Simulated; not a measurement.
Results of a calculation; reference values are marked as such.
Species: Pr III. Configuration: [Xe] 4f3. Code: a radial shooting solver on a logarithmic mesh with Libxc functionals. Model: Dirac Kohn-Sham, PBE, spin-unpolarised, spherical densities, point nucleus; open shells fill j = l - 1/2 first.

Radial electron density D(r) = 4 pi r^2 rho(r):

r (bohr),D(r) (e/bohr)
0.003445,20.97
0.003947,25.26
0.004559,30.48
0.005223,36.03
0.006032,42.48
0.00691,48.98
0.007981,56.04
0.009143,62.57
0.01056,68.89
0.0121,73.84
0.01397,77.53
0.01601,79.20
0.01849,78.94
0.02118,76.99
0.02446,73.87
0.02802,71.02
0.03236,69.55
0.03708,70.85
0.04282,75.76
0.04906,83.27
0.05666,92.37
0.06491,99.34
0.07497,102.0
0.08589,98.81
0.09919,90.41
0.1136,81.39
0.1312,75.60
0.1504,76.47
0.1736,82.64
0.1989,87.99
0.2298,86.32
0.2632,75.15
0.304,56.97
0.3483,41.37
0.4022,33.24
0.4608,33.87
0.5322,37.79
0.6097,38.50
0.7042,33.58
0.8068,25.66
0.9317,17.69
1.067,12.76
1.233,10.13
1.412,8.782
1.631,7.294
1.869,5.506
2.158,3.525
2.473,1.985
2.856,0.9152
3.272,0.3759
3.778,0.1236
4.329,0.03690
4.999,0.008874
5.727,0.002082

D(r) has 4 maxima, at r = 0.0169, 0.0744, 0.209, 0.581 bohr, and minima at 0.0326, 0.138, 0.422 bohr, inside which lie 2.02, 11.18, 29.04 electrons.

Run time: the run behind this took 0.16 s of wall time on one thread (processor not recorded).
